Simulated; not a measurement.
Charge is removed step by step from the 1s level of neutral neon, starting from [Ne]. All-electron calculation, scalar-relativistic Kohn-Sham, r2SCAN, spin-unpolarised, spherical densities, finite nucleus; meta-GGA in the generalised Kohn-Sham scheme; Fermi nuclear charge, rms radius 3.0055 fm. Program: a radial shooting solver on a logarithmic mesh with Libxc functionals. At the starting occupation the eigenvalue is -837.82 eV. Estimate the energy to remove one whole electron from this level, the eigenvalue at the end, and how far E(n) bends from a straight line.

Answer. Delta-SCF 885.62 eV; final eigenvalue -933.60 eV; the deviation from the straight line is -12.006 eV at 0.5 electron removed, the largest on the grid computed. Slater's transition state (half an electron removed) gives 885.61 eV. Integrating minus the eigenvalue over the occupation (Janak's theorem) gives 885.65 eV. In this scalar-relativistic scheme the density is built from large components alone, so the theorem holds only approximately. The mean slope of the eigenvalue, de/dn, is 95.8 eV per electron.

Time and hardware: 5 timed runs behind this took 0.05 to 0.06 s of wall time each (median 0.05 s), on one thread (processor not recorded).
